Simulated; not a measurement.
Ideal-gas functions of C₂H₂F₂Ge (`C#[C][GeH]([F])[F]`) at 500 K and 1 bar, from a frequency run at PBE0-D4/def2-TZVP.

Molar mass 136.64 g/mol, point group Cs (symmetry number 1), electronic degeneracy 1, moments of inertia 90.024, 196.877, 248.199 u Å². Harmonic wavenumbers (cm⁻¹, unscaled): 116, 145, 236, 312, 334, 546, 718, 718, 744, 746, 749, 753, 2178, 2240, 3463.

Use S(trans) = R[1.5 ln M + 2.5 ln T − 1.1517]; rotational temperatures θ = 24.2544 K / I; S(rot) = R[ln(√π/σ · √(T³/θAθBθC)) + 1.5]; for each mode x = 1.438777 ν̃/T, S = R[x/(eˣ − 1) − ln(1 − e⁻ˣ)] and H = RT x/(eˣ − 1); 1 cm⁻¹ = 0.0119627 kJ/mol; R = 8.31446 J/(mol·K).

**Question.** By hand: the entropy, in J/(mol·K).

**Answer.** Translation 180.9. Rotation: θ = 0.2694, 0.1232, 0.0977 K, giving 118.6. Vibration, mode by mode: 17.48, 15.64, 11.69, 9.48, 8.96, 5.36, 3.62, 3.62, 3.41, 3.40, 3.37, 3.34, 0.11, 0.10, 0.00, in all 89.6. Electronic 0.0. Sum 389.1 J/(mol·K).

**Question.** By hand: H − E and G − E in kJ/mol, counted from the electronic energy.

**Answer.** Zero-point energy ½ × 13998 × 0.0119627 = 83.7; thermal vibration 23.8; translation, rotation and pV give 4 RT = 16.6. H − E = 124.1 kJ/mol, and G − E = 124.1 − 500 × 389.1/1000 = -70.5 kJ/mol.

Vibration gives 23 % of the entropy, 33.1 J/(mol·K) of it from the modes under 150 cm⁻¹: soft modes count most, and the harmonic formula is weakest for them.

Wall-clock times of runs on this molecule (7 atoms): PBE0-D4/def2-TZVP relaxation, 7 s; PBE0-D4/def2-TZVP vibrational analysis, 37 s. They ran on 4 threads of AMD EPYC 9R45. The hosts were shared, so the times are rough. The program was a development build.
